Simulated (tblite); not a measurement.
C6H15GaO.
Cartesian coordinates in Å at the GFN2-xTB level; atoms count from 1:
```xyz
23
C6H15GaO angstrom
C     -2.477    1.157    0.093
C     -1.341    0.451   -0.637
C     -0.788   -0.744    0.141
C      0.187   -1.586   -0.713
C      1.542   -1.419   -0.017
O      1.416   -0.238    0.760
Ga     2.240    1.452   -0.115
C      0.104   -0.282    1.301
H     -2.147    1.555    1.050
H     -3.300    0.469    0.273
H     -2.847    1.984   -0.507
H     -0.521    1.159   -0.820
H     -1.710    0.104   -1.605
H     -1.617   -1.352    0.511
H      0.237   -1.188   -1.727
H     -0.106   -2.633   -0.764
H      1.758   -2.263    0.651
H      2.377   -1.277   -0.709
H      1.431    2.523    0.661
H      1.894    1.249   -1.621
H      3.712    1.187    0.280
H      0.088   -0.998    2.133
H     -0.137    0.716    1.667
```

Computed with GFN2-xTB (tblite): harmonic, unscaled wavenumbers at the GFN2-xTB geometry, gas phase. Errors from tens to a few hundred cm⁻¹ against measured bands are possible. Modes of hydrogen on gallium can be 10 to 20 % off. One conformer, not necessarily the lowest.

Harmonic wavenumbers (cm⁻¹): 49.4, 65.4, 111.6, 143.0, 162.3, 190.0, 213.8, 251.7, 301.2, 388.5, 423.2, 431.5, 453.2, 646.3, 650.7, 694.1, 710.7, 741.8, 821.8, 846.8, 870.0, 947.1, 960.7, 984.7, 1006.4, 1016.9, 1063.7, 1087.1, 1104.0, 1127.2, 1135.7, 1181.5, 1201.1, 1220.6, 1238.0, 1257.6, 1272.9, 1296.4, 1312.9, 1327.2, 1350.9, 1419.1, 1450.4, 1456.9, 1470.6, 1478.3, 1499.9, 1502.8, 1632.1, 1717.4, 1754.2, 2896.8, 2898.3, 2902.9, 2954.4, 2966.5, 2981.5, 2992.0, 3002.7, 3020.2, 3029.1, 3042.4, 3052.3.

A = 1919, B = 929.3, C = 737.8 MHz; mass 172.038 u (most abundant isotopes); point group C1, symmetry number 1.

Question: What is the zero-point energy?

Answer: ½Σν̃ = 41690 cm⁻¹ = 498.72 kJ/mol.

Question: What is S at 350 K and 1 bar for an ideal gas of classical rigid rotors and harmonic oscillators?

Answer: Translation 176.39, rotation 127.02, vibration 158.66: S = 462.1 J/(mol K).

Question: And Cp and H(350 K) − H(0)?

Answer: Cp = 203.47 J/(mol K), of which vibrations give 170.21 (their classical limit is 63 R = 523.8); H(350 K) − H(0) = 40.99 kJ/mol without the zero-point energy, 29.35 from vibrations.

Question: Which modes carry the vibrational entropy at 350 K?

Answer: 49.4 cm⁻¹: 21.58; 65.4 cm⁻¹: 19.26; 111.6 cm⁻¹: 14.87; 143.0 cm⁻¹: 12.85; 162.3 cm⁻¹: 11.83; 190.0 cm⁻¹: 10.58 J/(mol K); the other 57 give 67.69 together.

Question: What must be added to the electronic energy to get the Gibbs energy at 350 K and 1 bar?

Answer: ZPE + [H(350 K) − H(0)] − T·S = 498.72 + 40.99 − 161.72 = 377.99 kJ/mol.

Question: Blend soft modes into free rotors: weight 1/[1 + (100 cm⁻¹/ν̃)⁴] for the oscillator and the rest for a rotor with moment μB/(μ + B), μ = h/(8π²ν), B = 10⁻⁴⁴ kg m². What vibrational entropy results?

Answer: 147.27 J/(mol K) in place of 158.66, which changes −T·S at 350 K by +3.98 kJ/mol.

Question: How do the functions run with temperature in this model?

Answer: 
```json
{"T (K)": "50", "S (J/(mol K))": "252.0", "Cp (J/(mol K))": "56.6", "H − H(0) (kJ/mol)": "2.11", "G − H(0) (kJ/mol)": "-10.49", "ln q(vib)": "0.52"}
{"T (K)": "100", "S (J/(mol K))": "300.0", "Cp (J/(mol K))": "83.9", "H − H(0) (kJ/mol)": "5.65", "G − H(0) (kJ/mol)": "-24.34", "ln q(vib)": "1.80"}
{"T (K)": "298.15", "S (J/(mol K))": "431.7", "Cp (J/(mol K))": "176.4", "H − H(0) (kJ/mol)": "31.14", "G − H(0) (kJ/mol)": "-97.56", "ln q(vib)": "7.50"}
{"T (K)": "373.15", "S (J/(mol K))": "475.5", "Cp (J/(mol K))": "215.4", "H − H(0) (kJ/mol)": "45.84", "G − H(0) (kJ/mol)": "-131.58", "ln q(vib)": "9.66"}
{"T (K)": "500", "S (J/(mol K))": "547.1", "Cp (J/(mol K))": "275.0", "H − H(0) (kJ/mol)": "77.06", "G − H(0) (kJ/mol)": "-196.47", "ln q(vib)": "13.34"}
{"T (K)": "750", "S (J/(mol K))": "676.0", "Cp (J/(mol K))": "360.2", "H − H(0) (kJ/mol)": "157.28", "G − H(0) (kJ/mol)": "-349.73", "ln q(vib)": "20.54"}
{"T (K)": "1000", "S (J/(mol K))": "787.7", "Cp (J/(mol K))": "415.0", "H − H(0) (kJ/mol)": "254.65", "G − H(0) (kJ/mol)": "-533.03", "ln q(vib)": "27.42"}
```

q(vib) and H(0) count from the zero-point level.

Hindered rotation and anharmonicity are outside this model. Other conformers, if any are populated, would add a mixing term that is left out. The structure is chiral; the term R ln 2 for an equal mix with its mirror image is left out.

On one thread of an Arm Neoverse V2, shared host with 96 logical CPUs at a one-minute load of 80, this took 0.87 s. The figure is for the frequency step alone.
